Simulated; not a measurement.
Basis-set series for C₆H₁₀F₂Ge (`C=C[CH2][Ge]([F])([F])[CH2]C=C`). Charge 0, multiplicity 1. The geometry is a stationary point of PBE0-D4/def2-TZVP. It is one conformer, not always the lowest.

```
functional       basis  functions  energy (Eh)  HOMO (eV)  LUMO (eV)
   PBE0-D4  def2-TZVPP        436  -2510.85120      -7.33      -0.49
   PBE0-D4  def2-QZVPP        845  -2510.92055      -7.35      -0.56
   ωB97M-V  def2-TZVPP        436  -2511.30188      -9.49       1.56
   ωB97M-V  def2-QZVPP        845  -2511.36865      -9.51       1.38
```

Task: Give the rows for def2-SVP. (Estimate.)

Result: Computed: 
| functional | basis | functions | energy (Eh) | HOMO (eV) | LUMO (eV) |
| --- | --- | --- | --- | --- | --- |
| PBE0-D4 | def2-SVP | 194 | -2510.08099 | -7.29 | -0.29 |
| ωB97M-V | def2-SVP | 194 | -2510.51311 | -9.45 | 1.87 |

Positive LUMOs are unbound and depend on the basis. Scalar relativity is left out up to krypton.

Wall-clock times of runs on this molecule (19 atoms): PBE0-D4/def2-TZVPP single point, 2.6 s; PBE0-D4/def2-TZVP relaxation, 26 s. They ran on one NVIDIA H100 GPU, with 4 threads of AMD EPYC 7R13. The hosts and some GPUs were shared, so the times are rough. The program was a development build.
